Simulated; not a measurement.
All-electron atom: U51+ in [Kr] 4d5 (the NIST ground configuration).

Method: scalar-relativistic Kohn-Sham, LB94 model potential, spin-polarised, spherical densities, finite nucleus; open shells are filled with parallel spins first (spin-orbit coupling, left out, can overturn this in heavy ions); Fermi nuclear charge, rms radius 5.8571 fm; computed with a radial shooting solver on a logarithmic mesh with Libxc functionals.

Energy parts (hartree):
| part | energy |
|---|---|
| kinetic | 31002.4646 |
| electron-nucleus | -61962.5020 |
| Hartree | 5239.3637 |
(The LB94 potential has no energy functional, so no total or exchange-correlation energy is given.)

Orbitals (lengths in bohr, moments of r in powers of bohr):
| orbital | occ. | eigenvalue (hartree) | <1/r> |
|---|---|---|---|
| 1s up | 1 | -4369.730 | 122.7 |
| 1s down | 1 | -4369.741 | 122.7 |
| 2s up | 1 | -896.5416 | 28.94 |
| 2s down | 1 | -896.4602 | 28.94 |
| 2p up | 3 | -761.9121 | 24.20 |
| 2p down | 3 | -761.8504 | 24.21 |
| 3s up | 1 | -296.4550 | 10.78 |
| 3s down | 1 | -296.3874 | 10.76 |
| 3p up | 3 | -258.8242 | 9.456 |
| 3p down | 3 | -258.7670 | 9.445 |
| 3d up | 5 | -226.8388 | 8.771 |
| 3d down | 5 | -226.6822 | 8.765 |
| 4s up | 1 | -135.4129 | 5.108 |
| 4s down | 1 | -135.0408 | 5.123 |
| 4p up | 3 | -121.8141 | 4.597 |
| 4p down | 3 | -121.4091 | 4.608 |
| 4d up | 5 | -109.1903 | 4.281 |
| 4d down | 0 | -108.8168 | 4.294 |

The highest occupied level is 4d up at -2971.2 eV. The electron density at the nucleus is 6.774e+06 e/bohr^3 (large components only). The spin density at the nucleus is -117.2 e/bohr^3 (1s 15.5, 2s -168.3, 3s 255.5, 4s -219.9).

Cost: the run behind this took 0.18 s on one thread (processor not recorded).
